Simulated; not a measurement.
C5H5F, SMILES C(=C\F)/C=C=C.

Geometry optimised at B3LYP-D3(BJ)/def2-SVP. The structure was generated by enumeration; whether it is a known compound was not checked. Other conformers were not sampled.

Two levels are set side by side: PBE/def2-SVPD and CAM-B3LYP/def2-SVPD. Energy differences of separate SCF runs at the same geometry; the states with an electron removed or added have multiplicity 2 and 2. Differences are taken from unrounded values.

```tsv
quantity	PBE
vertical ionisation energy (eV)	8.49
vertical singlet–triplet gap (eV)	2.99
```

These are the PBE values. What does CAM-B3LYP give? (Estimate from the structure and the level; the computed values follow.)


```tsv
quantity	CAM-B3LYP	PBE minus CAM-B3LYP
vertical ionisation energy (eV)	8.70	-0.21
vertical singlet–triplet gap (eV)	3.13	-0.14
```
